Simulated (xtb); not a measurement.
C8H9, charge +1, singlet, from a rough starting geometry (a state made from the parent by changing its charge); GFN2-xTB run with xtb.

Here is a job for xtb.
```
$ xtb mol.xyz --gfn 2 --chrg 1 --opt vtight --json

# file mol.xyz
17

C      2.55909717    -0.56037791     0.13058287
C      1.23390178     0.03900619    -0.06720260
C      1.17877056     1.41625674    -0.39912240
C     -0.03107016     1.83229587    -0.46872850
C     -1.24164341     1.35689924    -0.25255785
C     -1.25507686     0.00737259     0.02043485
C     -2.51608656    -0.70207940     0.11630806
C     -0.01372756    -0.61552905     0.17867787
H      3.20756945    -0.44848442    -0.73415010
H      3.03332844    -0.24976860     0.98281876
H      2.40773844    -1.72571039     0.24210187
H      2.05730527     1.96942711    -0.51420716
H     -2.18964693     1.95881906    -0.47199526
H     -2.49767611    -1.30794770     1.05412020
H     -3.37075016    -0.00527943     0.23273584
H     -2.65017282    -1.37168124    -0.66126326
H      0.07062145    -1.64130547     0.45467161
```

Predict the main parts of the log of this xtb run.


```
   ID    Z sym.   atoms
    1    6 C      1-8
    2    1 H      9-17

           -------------------------------------------------
          |                Calculation Setup                |
           -------------------------------------------------

           -------------------------------------------------
          |                 G F N 2 - x T B                 |
           -------------------------------------------------

          ...................................................
          :                      SETUP                      :
          :.................................................:
          :  # basis functions                  41          :
          :  # atomic orbitals                  41          :
          :  # shells                           25          :
          :  # electrons                        40          :
          :  max. iterations                   250          :
          :  Hamiltonian                  GFN2-xTB          :
          :  restarted?                      false          :
          :  GBSA solvation                  false          :
          :  PC potential                    false          :
          :  electronic temp.          300.0000000     K    :
          :  accuracy                    1.0000000          :
          :  -> integral cutoff          0.2500000E+02      :
          :  -> integral neglect         0.1000000E-07      :
          :  -> SCF convergence          0.1000000E-05 Eh   :
          :  -> wf. convergence          0.1000000E-03 e    :
          :  Broyden damping             0.4000000          :
          :  net charge                          1          :
          :  unpaired electrons                  0          :
          ...................................................

 iter      E             dE          RMSdq      gap      omega  full diag
   1    -21.5353727 -0.215354E+02  0.538E+00    2.64       0.0  T
   2    -21.5558231 -0.204504E-01  0.318E+00    1.10       1.0  T
   3    -21.5290597  0.267634E-01  0.262E+00    2.72       1.0  T
   4    -21.6147976 -0.857380E-01  0.449E-01    1.61       1.0  T
   5    -21.6171379 -0.234030E-02  0.213E-01    1.73       1.0  T
   6    -21.6177079 -0.569930E-03  0.665E-02    1.68       1.0  T
   7    -21.6177167 -0.886766E-05  0.445E-02    1.69       1.0  T
   8    -21.6177380 -0.212506E-04  0.181E-02    1.69       1.3  T
   9    -21.6177421 -0.408599E-05  0.396E-03    1.68       6.1  T
  10    -21.6177423 -0.190381E-06  0.186E-03    1.68      13.1  T
  11    -21.6177423 -0.807780E-08  0.507E-04    1.68      47.9  T
  12    -21.6177423 -0.972403E-09  0.191E-04    1.68     126.8  T

   *** convergence criteria satisfied after 12 iterations ***

         :::::::::::::::::::::::::::::::::::::::::::::::::::::
         ::                     SUMMARY                     ::
         :::::::::::::::::::::::::::::::::::::::::::::::::::::
         :: total energy             -21.168848291511 Eh    ::
         :: gradient norm              0.171655756959 Eh/a0 ::
         :: HOMO-LUMO gap              1.684557466888 eV    ::
         ::.................................................::
         :: SCC energy               -21.617721579569 Eh    ::
         :: -> isotropic ES            0.089343483377 Eh    ::
         :: -> anisotropic ES         -0.017802606167 Eh    ::
         :: -> anisotropic XC          0.018263971849 Eh    ::
         :: -> dispersion             -0.011100069395 Eh    ::
         :: repulsion energy           0.448873288058 Eh    ::
         :: add. restraining           0.000000000000 Eh    ::
         :: total charge               1.000000000000 e     ::
         :::::::::::::::::::::::::::::::::::::::::::::::::::::

      -----------------------------------------------------------
     |                   =====================                   |
     |                        A N C O P T                        |
[...]
 * total energy  :   -21.1909873 Eh     change       -0.7472247E-06 Eh
 * total energy  :   -21.1908157 Eh     change        0.1715935E-03 Eh
 * total energy  :   -21.1909883 Eh     change       -0.1725977E-03 Eh
 * total energy  :   -21.1909914 Eh     change       -0.3023573E-05 Eh
 * total energy  :   -21.1909917 Eh     change       -0.3489900E-06 Eh
 * total energy  :   -21.1909919 Eh     change       -0.1540466E-06 Eh
 * total energy  :   -21.1909930 Eh     change       -0.1133368E-05 Eh
 * total energy  :   -21.1909469 Eh     change        0.4609801E-04 Eh
 * total energy  :   -21.1909928 Eh     change       -0.4589149E-04 Eh
 * total energy  :   -21.1909940 Eh     change       -0.1185911E-05 Eh
 * total energy  :   -21.1909943 Eh     change       -0.3108574E-06 Eh
 * total energy  :   -21.1909943 Eh     change       -0.2008099E-07 Eh
   *** GEOMETRY OPTIMIZATION CONVERGED AFTER 68 ITERATIONS ***
         :: total energy             -21.190994311315 Eh    ::
[...]
                  HL-Gap            0.0609574 Eh            1.6587 eV
             Fermi-level           -0.5571348 Eh          -15.1604 eV

     #   Z          covCN         q      C6AA      α(0)
     1   6 C        3.759    -0.130    23.050     6.845
     2   6 C        3.051     0.073    26.314     8.413
     3   6 C        2.909    -0.013    28.327     8.727
     4   6 C        2.172     0.125    27.597     8.496
     5   6 C        2.909    -0.013    28.327     8.727
     6   6 C        3.051     0.073    26.314     8.413
     7   6 C        3.759    -0.130    23.050     6.845
     8   6 C        2.916    -0.047    29.175     8.857
     9   1 H        0.925     0.105     1.738     2.062
    10   1 H        0.925     0.106     1.731     2.058
    11   1 H        0.925     0.104     1.749     2.068
    12   1 H        0.926     0.155     1.358     1.823
    13   1 H        0.926     0.155     1.359     1.823
    14   1 H        0.925     0.104     1.748     2.068
    15   1 H        0.925     0.105     1.743     2.064
    16   1 H        0.925     0.107     1.727     2.055
    17   1 H        0.926     0.121     1.607     1.983

 Mol. C6AA /au·bohr⁶  :       2768.838475
 Mol. C8AA /au·bohr⁸  :      68183.543371
 Mol. α(0) /au        :         83.324415

Wiberg/Mayer (AO) data.
largest (>0.10) Wiberg bond orders for each atom

 ---------------------------------------------------------------------------
     #   Z sym  total        # sym  WBO       # sym  WBO       # sym  WBO
 ---------------------------------------------------------------------------
     1   6 C    3.975 --     2 C    1.027    11 H    0.956     9 H    0.951
                            10 H    0.949
     2   6 C    3.960 --     8 C    1.436     3 C    1.188     1 C    1.027
                             5 C    0.131     4 C    0.112
     3   6 C    3.968 --     4 C    1.634     2 C    1.188    12 H    0.914
                             6 C    0.131
     4   6 C    3.766 --     3 C    1.634     5 C    1.634     2 C    0.112
                             6 C    0.112
     5   6 C    3.968 --     4 C    1.634     6 C    1.188    13 H    0.914
                             2 C    0.131
     6   6 C    3.960 --     8 C    1.435     5 C    1.188     7 C    1.027
                             3 C    0.131     4 C    0.112
     7   6 C    3.975 --     6 C    1.027    14 H    0.956    15 H    0.953
                            16 H    0.948
     8   6 C    3.986 --     2 C    1.436     6 C    1.435    17 H    0.934
     9   1 H    0.989 --     1 C    0.951
    10   1 H    0.989 --     1 C    0.949
    11   1 H    0.989 --     1 C    0.956
    12   1 H    0.975 --     3 C    0.914
    13   1 H    0.975 --     5 C    0.914
    14   1 H    0.989 --     7 C    0.956
    15   1 H    0.989 --     7 C    0.953
    16   1 H    0.988 --     7 C    0.948
    17   1 H    0.985 --     8 C    0.934
 ---------------------------------------------------------------------------

Topologies differ in total number of bonds
Writing topology from bond orders to xtbtopo.mol

molecular dipole:
                 x           y           z       tot (Debye)
 q only:       -0.012       0.509      -0.173
   full:       -0.018       0.806      -0.263       2.156
molecular quadrupole (traceless):
                xx          xy          yy          xz          yz          zz
 q only:       13.688       0.364      -1.879       0.208      -3.246     -11.809
  q+dip:       14.899       0.371      -0.603       0.263      -4.482     -14.296
   full:       12.523       0.312      -0.278       0.239      -3.919     -12.245

optimized geometry written to: xtbopt.xyz

           -------------------------------------------------
          | TOTAL ENERGY              -21.190994311315 Eh   |
          | GRADIENT NORM               0.000026914994 Eh/α |
          | HOMO-LUMO GAP               1.658736049562 eV   |
           -------------------------------------------------

normal termination of xtb
```
